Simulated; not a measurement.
Values are calculated unless marked as measured or tabulated.
Question: The mean radii <r> (bohr) of the occupied orbitals of an atom or ion are listed with their occupations. Code: a radial shooting solver on a logarithmic mesh with Libxc functionals. Model: Dirac Kohn-Sham, PBE, spin-unpolarised, spherical densities, finite nucleus; Fermi nuclear charge, rms radius of each element as measured or else 0.836 A^(1/3) + 0.57 fm.

| orbital | occ. | <r> |
|---|---|---|
| 1s1/2 | 2 | 0.01143 |
| 2s1/2 | 2 | 0.04679 |
| 2p1/2 | 2 | 0.03712 |
| 2p3/2 | 4 | 0.04876 |
| 3s1/2 | 2 | 0.1183 |
| 3p1/2 | 2 | 0.1097 |
| 3p3/2 | 4 | 0.1280 |
| 3d3/2 | 3 | 0.1087 |

Name the element and its charge. Open shells, if any, fill j = l - 1/2 first.

Answer: Z = 103, lawrencium, charge +82: Lr82+ in [Ar] 3d3. The 1s radius gives Z: for a bare nucleus <r> = (2 gamma + 1)/(2Z) with gamma = sqrt(1 - (Z/c)^2), 0.01126 bohr for Z = 103, and screening makes it slightly larger (0.01143 here). The occupations add up to 21, and the charge is Z minus that.

The calculation behind this took 0.07 s on one thread (processor not recorded).
